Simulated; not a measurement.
`C[O][In]([OH])[OH]` + `[NH2][Zn][SH]` → `[OH][In]([OH])[SH]` + `C[O][Zn][NH2]`  (redistribution)

Program: an electronic-structure code. Geometries: PBE0-D4/def2-TZVP. ΔE: electronic, gas phase. CCSD(T)/CBS is the MP2 limit (def2-TZVPP, def2-QZVPP) plus CCSD(T) − MP2 in def2-TZVPP, frozen cores. DFT in def2-TZVPP. def2 core potentials past Kr. For In outer-core shells are correlated without core-valence functions, which leaves a few kJ/mol of doubt a bond. Scalar relativity is left out up to krypton. One conformer a species, not always the lowest.

```csv
level,ΔE (kJ/mol)
PBE0-D4,-8.7
MP2/def2-QZVPP,-7.8
```

**Question.** What does CCSD(T)/CBS give? (Estimate.)

**Answer.** Computed: -3.9 kJ/mol. The listed levels differ from it by -4.8, -3.9 kJ/mol.

Largest T1 diagnostic among the species: 0.017.

In def2-TZVPP, CCSD(T) changes the Hartree–Fock value by −3.0 kJ/mol (the triples alone add +0.5 kJ/mol) and MP2 changes it by −4.7 kJ/mol.

CCSD(T)/CBS has its own doubt, a few kJ/mol and more with outer-core shells, so smaller differences from it don't rank the levels.

Wall-clock times of runs on species here (6 to 10 atoms): PBE0-D4/def2-TZVPP single point (4 runs), 0.9 to 4 s each on 2 to 4 threads; PBE0-D4/def2-TZVP vibrational analysis (3 runs), 34 to 67 s each on 4 threads. They ran on various AMD EPYC and Arm Neoverse processors. The hosts were shared with other jobs. The program was a development build.
